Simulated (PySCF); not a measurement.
Metal–ligand bonds in Ti(F)3–Y. All species are isolated molecules in the gas phase. One relaxed conformer stands for each flexible species; it need not be the lowest. Multiplicities are imposed; where one is given, others were not computed. Strings in code marks are SMILES.

The HOMO–LUMO gap from two functionals at the same geometries (PBE-D3(BJ)/def2-SVP), both in PySCF: PBE-D3(BJ)/def2-TZVP and TPSSh-D3(BJ)/def2-TZVP. 

| species | TPSSh-D3(BJ)/def2-TZVP (eV) |
|---|---|
| Y = Cl | 5.46 |
| Y = F ([Ti(F)4]) | 7.66 |
| Y = Br | 4.76 |
| Y = OH ([Ti(F)3(OH)]) | 6.34 |
| Y = NH2 | 4.61 |
| Y = CH3 ([Ti(F)3(CH3)]) | 4.94 |

Problem. What does PBE-D3(BJ)/def2-TZVP give for each?

Solution. 
- Y = Cl: 4.42
- Y = F ([Ti(F)4]): 6.33
- Y = Br: 3.79
- Y = OH ([Ti(F)3(OH)]): 5.14
- Y = NH2: 3.51
- Y = CH3 ([Ti(F)3(CH3)]): 3.75
Over these rows, drawn at random from the members with no instability flagged (it was tested for open shells, ions and some series alone), PBE minus TPSSh-D3(BJ): mean -1.14 eV, from -1.32 eV to -0.97 eV.
